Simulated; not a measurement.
Results of a calculation; reference values are marked as such.
All-electron atom: La+ in [Xe] 5d2.

Level of theory: scalar-relativistic Kohn-Sham, PBE, spin-polarised, spherical densities, finite nucleus; open shells are filled with parallel spins first (spin-orbit coupling, left out, can overturn this in heavy ions); Fermi nuclear charge, rms radius 4.855 fm (a radial shooting solver on a logarithmic mesh with Libxc functionals).

Energy parts (eV):
| part | energy |
|---|---|
| total | -231098.44 |
| kinetic | 244426.83 |
| electron-nucleus | -559043.23 |
| Hartree | 89044.03 |
| exchange-correlation | -5526.07 |

Orbitals (lengths in bohr, moments of r in powers of bohr):
| orbital | occ. | eigenvalue (eV) | <r> | <r^2> |
|---|---|---|---|---|
| 1s down | 1 | -38752.01 | 0.02507 | 0.0008538 |
| 1s up | 1 | -38752.00 | 0.02507 | 0.0008538 |
| 2s up | 1 | -6172.076 | 0.1075 | 0.01362 |
| 2s down | 1 | -6172.023 | 0.1075 | 0.01362 |
| 2p up | 3 | -5532.425 | 0.09425 | 0.01084 |
| 2p down | 3 | -5532.386 | 0.09425 | 0.01084 |
| 3s up | 1 | -1322.973 | 0.2852 | 0.09292 |
| 3s down | 1 | -1322.951 | 0.2852 | 0.09292 |
| 3p up | 3 | -1118.686 | 0.2832 | 0.09296 |
| 3p down | 3 | -1118.661 | 0.2832 | 0.09295 |
| 3d up | 5 | -825.1117 | 0.2600 | 0.07971 |
| 3d down | 5 | -825.0701 | 0.2600 | 0.07971 |
| 4s up | 1 | -270.0831 | 0.6542 | 0.4826 |
| 4s down | 1 | -270.0058 | 0.6542 | 0.4827 |
| 4p up | 3 | -203.6416 | 0.6930 | 0.5458 |
| 4p down | 3 | -203.5740 | 0.6931 | 0.5459 |
| 4d up | 5 | -107.4804 | 0.7675 | 0.6831 |
| 4d down | 5 | -107.4156 | 0.7674 | 0.6827 |
| 5s up | 1 | -42.8869 | 1.569 | 2.765 |
| 5s down | 1 | -42.2912 | 1.557 | 2.724 |
| 5p up | 3 | -26.6254 | 1.824 | 3.767 |
| 5p down | 3 | -25.7737 | 1.806 | 3.697 |
| 5d up | 2 | -7.6204 | 2.868 | 9.689 |
| 5d down | 0 | -6.4134 | 2.859 | 9.643 |

The highest occupied level is 5d up at -7.620 eV. For comparison, the ionisation energy in NIST's Atomic Spectra Database is 11.185 eV (measured). In exact Kohn-Sham theory the highest level is minus the ionisation energy, but local and semilocal functionals leave it too shallow, through self-interaction and a potential that decays too fast; potentials with the right tail come closer. Spin moment in Bohr magnetons: 2. The spin density at the nucleus is -3.175 e/bohr^3 (1s 0.003, 2s -0.179, 3s -0.022, 4s 0.289, 5s -3.265). Summed over all electrons, <r^2> = 59.96 bohr^2, which gives a Langevin (diamagnetic) susceptibility term of -47.5 x 10^-6 cm^3/mol.

Timing: the calculation behind this took 0.24 s of wall time on one thread (processor not recorded).
